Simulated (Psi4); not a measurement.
CH3ClMg (SMILES [CH3][Mg][Cl]), singlet, geometry from GFN2-xTB (such geometries of metal compounds can be far from the true shape).

Input for Psi4:
```
memory 2 GB

molecule {
0 1
  Mg    0.50715822   -0.49153491   -0.17855025
  Cl   -0.48049451    1.35277741   -0.67456751
  C     0.25270373   -1.82632493    1.41480775
  H     0.08780508   -2.84583385    1.07981696
  H    -0.62792014   -1.48341371    1.95516094
  H     1.10640057   -1.81159995    2.08642626
}

set basis sto-3g

energy('pbe')
print_variables()
```

Problem. What does this run give for the dipole moment, number of basis functions?

Solution. 
| Property | Value |
|---|---|
| dipole moment | 4.62 D |
| number of basis functions | 26 |
